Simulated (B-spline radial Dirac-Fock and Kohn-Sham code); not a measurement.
In the model described below, an N4 (4d3/2) vacancy in Hs⁷⁺ in the configuration 1s2 2s2 2p6 3s2 3p6 3d10 4s2 4p6 4d10 4f14 5s2 5p6 5d10 5f14 6s2 6p6 6d1 (predicted ground configuration), lives for 0.11 fs, which corresponds to a natural width of 6.12 eV. Out of 1000 such holes, about 2.4 decay by emitting a photon, 800 by a Coster-Kronig transition that moves the hole within the N shell, and the rest by ordinary Auger emission. The strongest X-ray line is N4-O6 at 1397.7 eV, with 37 % of the radiative rate. The strongest electron group is N4-N7O4 near 229 eV, with 16 % of the non-radiative rate. The Coster-Kronig yields by final subshell (the deeper hole where both stay in the shell) are N6 0.610, N7 0.190. Independent-particle models tend to overestimate Coster-Kronig rates.

Input of the calculation (task.json; shells as n, l, electrons):

```json
{"items": [{
  "Z": 108,
  "q": 7,
  "cfg": [[1, 0, 2], [2, 0, 2], [2, 1, 6], [3, 0, 2], [3, 1, 6], [3, 2, 10], [4, 0, 2], [4, 1, 6], [4, 2, 10], [4, 3, 14], [5, 0, 2], [5, 1, 6], [5, 2, 10], [5, 3, 14], [6, 0, 2], [6, 1, 6], [6, 2, 1]],
  "A": 269,
  "rrms": 5.9666,
  "do": ["binding", "quiet", "decay"],
  "holes": ["K", "L1", "L2", "L3", "M1", "M2", "M3", "M4", "M5", "N1", "N2", "N3", "N4", "N5", "N6", "N7"]
}]}
```

Run with: `python xray_run.py task.json out`

Model: a relativistic independent-particle model: LDA orbitals of the hole state, radiative multipoles to third order, Auger rates from the Coulomb interaction with a continuum orbital, Dirac-Fock energies. Program: a B-spline atomic structure program.
